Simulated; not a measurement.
An input meant for the cluster Mg₄H₆ (charge 0, singlet).

```yaml
crystal:
  periodic: [false, false, false]
  atoms:
    - {symbol: Mg, position_ang: [-0.491331, 0.368719, 1.308209]}
    - {symbol: Mg, position_ang: [-0.623549, -2.626944, 1.268706]}
    - {symbol: Mg, position_ang: [1.144706, -1.276151, -0.418824]}
    - {symbol: Mg, position_ang: [0.043031, 1.303065, -1.391799]}
    - {symbol: H, position_ang: [-0.541481, 2.154108, -2.757358]}
    - {symbol: H, position_ang: [-1.375202, -1.014964, 2.148371]}
    - {symbol: H, position_ang: [-0.667883, -0.433606, -0.460859]}
    - {symbol: H, position_ang: [1.131020, -0.543859, 1.330027]}
    - {symbol: H, position_ang: [-0.231919, 1.952704, 0.448313]}
    - {symbol: H, position_ang: [1.612619, 0.116918, -1.474777]}
basis:
  gaussian: {orbitals: def2-TZVP, nuclear_model: gaussian}
total_charge: -3
magnetization: {spin_polarized: true, initial_magnetization: 1}
hamiltonian: {xc: {name: wPBEh}}
scf: {omitted_lower_state_checks: [starts]}
```

```sh
$ dft run in.yaml --threads 4 --pin off --events-out ev --progress --plain --max-ram 3916MiB
```

Shortened log:

```
Functional definition: wPBEh
1416 factors; their error is unknown
138 factors; integrals over basis functions are off by at most 1.6e-6 eV
mean field evaluation 1: about -21849.6801 eV, gradient 2.4e1 eV
mean field evaluation 2: about -21835.3654 eV, gradient 4.0e1 eV
mean field evaluation 4: about -21855.7877 eV, gradient 6.0e0 eV
mean field evaluation 8: about -21856.4184 eV, gradient 1.6e-1 eV
mean field evaluation 16: about -21856.5036 eV, gradient 1.0e-2 eV
mean field evaluation 32: about -21856.5037 eV, gradient 6.1e-5 eV
mean field -21856.50365467 eV, -803.2116944389 hartree, gradient 5.2e-6 eV, S^2 0.770342; 0 other end points of the search recorded, 0 dependent functions left out
reference -21856.50369301 eV, -803.2116958480 hartree; 29, 28 occupied and 135, 136 virtual orbitals, 1416 factors
Total energy: -21856.50369301 eV, -803.2116958480 hartree
Checks for a lower state left out: starts
```

In this input the charge is far from what the species holds (-3 typed, 0 meant). Self-consistency was reached. The result belongs to that input, not to the species as meant.

A multiply charged anion in the gas phase is held together partly by the finite basis. The highest occupied level of an anion often lies above zero with these methods, and sets without diffuse functions describe the outer electron poorly.

Timing: the calculation behind this (10 atoms in its input) took 15 s on 4 threads of Arm Neoverse V1. The host was shared with other jobs. The program was a development build.
